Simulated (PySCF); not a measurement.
Al2(mu-Br)2(H)4 (Al2Br2H4), SMILES [AlH2][Br].[AlH2][Br] (of the two monomers; the molecule is their bridged dimer), neutral, multiplicity 1.

The structure is a stationary point at PBE0-D3(BJ)/def2-SVP. The isomer is the one that the SMILES or the coordinates give; other isomers of the formula were not compared.

The numbers are results of PBE/def2-TZVP run with PySCF, not measurements.

Symmetry labels are those of the subgroup C2v that the program uses (full group C2v).

Computed valence orbital energies around the gap with their symmetry:
| orbital | symmetry | energy (eV) |
|---|---|---|
| HOMO−7 | A2 | -9.45 |
| HOMO−6 | A1 | -8.88 |
| HOMO−5 | A1 | -8.79 |
| HOMO−4 | B2 | -8.48 |
| HOMO−3 | B2 | -8.03 |
| HOMO−2 | B1 | -7.94 |
| HOMO−1 | B1 | -7.57 |
| HOMO | A1 | -6.99 |
| LUMO | B2 | -1.79 |
| LUMO+1 | B1 | -1.26 |
| LUMO+2 | A1 | -0.75 |
| LUMO+3 | A2 | -0.29 |
